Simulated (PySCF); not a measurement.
# Calculated properties of Cu(THT)F (`[F][Cu]<-[S]1CCCC1`)

Cu(THT)F, C4H8CuFS (singlet state).
Bonds: Cu1–S2, Cu1–F15, S2–C3, S2–C6, C3–C4, C4–C5, C5–C6. Hydrogens: H7, H8 on C3; H9, H10 on C4; H11, H12 on C5; H13, H14 on C6.

**PBE0-D3(BJ)/def2-SVP geometry optimisation, gas phase (PySCF)**

* Point group: C1
* Rotational constants A, B, C: 3.191, 0.916, 0.893 GHz

CAM-B3LYP/def2-SVPD ground state and vertical TDDFT (core frozen in the response) (PySCF):

- Dipole moment: 8.38 D
- HOMO energy: -8.11 eV
- LUMO energy: 0.23 eV
- HOMO–LUMO gap: 8.34 eV
- Lowest singlet excitation: 4.93 eV (251 nm, f = 0.013)
- Strongest line among the 15 lowest singlet transitions: S11 at 5.90 eV (210 nm, f = 0.030)
- Lowest triplet excitation (Tamm–Dancoff): 4.37 eV
- Static isotropic polarisability: 83.9 au
- Electronic spatial extent ⟨r²⟩ about the centre of nuclear charge: 1363 bohr²

From B3LYP/pcSseg-1 (pcSseg-2 on Cu) ground state and GIAO shieldings, non-relativistic (PySCF):

* 13C chemical shifts (computed TMS as zero) by class: 43.5 (C3/C6), 34.7 (C4/C5) ppm
* 1H chemical shifts (computed TMS as zero) by class: 3.02 (H7/H8/H13/H14), 2.08 (H9/H10/H11/H12) ppm

Monoisotopic mass from the formula: 169.9627 u.

The largest Löwdin shares of the HOMO are 0.69 on Cu1, 0.16 on F15 and 0.09 on S2. No computed singlet falls in the visible range (750 to 380 nm, 1.65 to 3.26 eV); S1 lies 1.67 eV above its blue end. The principal polarisabilities are 76.3, 81.6 and 93.8 au; their mean is the isotropic value. S1 lies 3.41 eV below the HOMO–LUMO gap; its leading configuration is HOMO→LUMO, weight 0.62. The dipole equals about 28.0 × 10⁻³⁰ C·m (1 D = 3.33564 × 10⁻³⁰ C·m). The vertical singlet–triplet gap S1 − T1 is 0.56 eV (TDDFT singlet less Tamm–Dancoff triplet; S1: HOMO→LUMO, weight 0.62; T1: HOMO→LUMO, weight 0.24, beside HOMO→LUMO+1, weight 0.22).

Geometry: PBE0-D3(BJ)/def2-SVP; no solvent or vibrations. NMR classes are plain means over equivalent atoms (diastereotopic ones count apart unless rotation or inversion swaps them), as if these changed places fast; in this geometry the members of some classes differ.

Wall times with 15 atoms in the input: B3LYP/pcSseg-1 Cu:pcSseg-2 NMR shielding, 37 s; TDDFT CAM-B3LYP/def2-SVPD, 95 s; PBE0-D3(BJ)/def2-SVP geometry optimisation, 3.5 min. They ran on one thread of Arm Neoverse V1. Each time covers all that its run computed. The hosts were shared, so the times are rough.
